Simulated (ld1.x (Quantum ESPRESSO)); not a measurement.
## Wu–Cohen PAW dataset for hydrogen, non-relativistic all-electron reference.

* Element: hydrogen (H)
* Generator: ld1.x (Quantum ESPRESSO) 7.5
* Type: PAW
* Functional: Wu–Cohen
* Relativity: non-relativistic
* Frozen core: none
* Valence charge: 1
* Reference configuration: 1s1
* Partial waves: 1s (bound): rcut 1.00, rcutus 1.15 bohr; 1s channel at 0.6 Ry: rcut 1.00, rcutus 1.15 bohr
* Local potential: all-electron potential smoothed inside 1.00 bohr (lloc = -1)
* Core correction: none
* Augmentation charge: PSQ, inside the norm-conserving radii

All-electron outer shells of the reference configuration (Wu–Cohen, non-relativistic, ld1.x):

```csv
shell,level (eV),outermost node (bohr),outermost maximum (bohr)
1s,-6.37,–,1.04
```

Calculated quality:

- Cutoffs needed: 15 Ry and 30 Ry (the cutoffs (Ry, on a coarse ladder) from which the occupation-weighted sum of valence levels, in a spherical-Bessel basis at the reference potential, stays within 10 and 1 mRy of its value at 400 Ry)
- Ghost test: no extra level below or beside the all-electron valence levels (s, p, d, f tested) (spherical-Bessel basis up to 400 Ry, 20 bohr box)
- Lowest eigenvalue of the overlap operator: 0.99 (s channel)
- Density cutoff estimated by the generator: 156 Ry

Generation and tests took about 0.51 s on one core of a shared server CPU.
